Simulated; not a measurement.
W(NMe)2(OH)2 (C2H8N2O2W). The state is a singlet with charge 0. Geometry r2SCAN-D4/def2-SVP; atoms count from 1.

```xyz
15

C    -1.217    2.198   -0.209
C    -0.583   -2.325   -0.782
N    -0.091    1.437    0.205
N     0.282   -1.424   -0.104
O     1.114   -0.099    2.443
O     2.638    0.363   -0.378
W     0.972    0.069    0.534
H    -1.724    2.658    0.658
H    -0.909    3.019   -0.882
H    -1.962    1.586   -0.750
H    -0.068   -2.802   -1.636
H    -0.913   -3.135   -0.105
H    -1.490   -1.825   -1.170
H     1.067   -0.961    2.876
H     2.884    1.240   -0.700
```

In the def2 sets W takes a core potential; there is no spin–orbit coupling.

(1) Estimate the Mulliken populations from the PBE0/def2-TZVP orbitals of the program.

(2) And the Mayer bond orders between heavy atoms (over 0.3)?

Answers

(1) 
```csv
atom,charge (e),d electrons
C1,-0.25,–
C2,-0.25,–
N3,-0.44,–
N4,-0.44,–
O5,-0.65,–
O6,-0.65,–
W7,1.20,3.66
H8,0.14,–
H9,0.13,–
H10,0.13,–
H11,0.14,–
H12,0.13,–
H13,0.13,–
H14,0.34,–
H15,0.34,–
```
Mulliken values depend strongly on the basis.

(2) N3–W7 2.08 (1.76 Å); N4–W7 2.08 (1.76 Å); O5–W7 1.01 (1.92 Å); O6–W7 1.01 (1.92 Å); C1–N3 0.94 (1.42 Å); C2–N4 0.94 (1.42 Å).
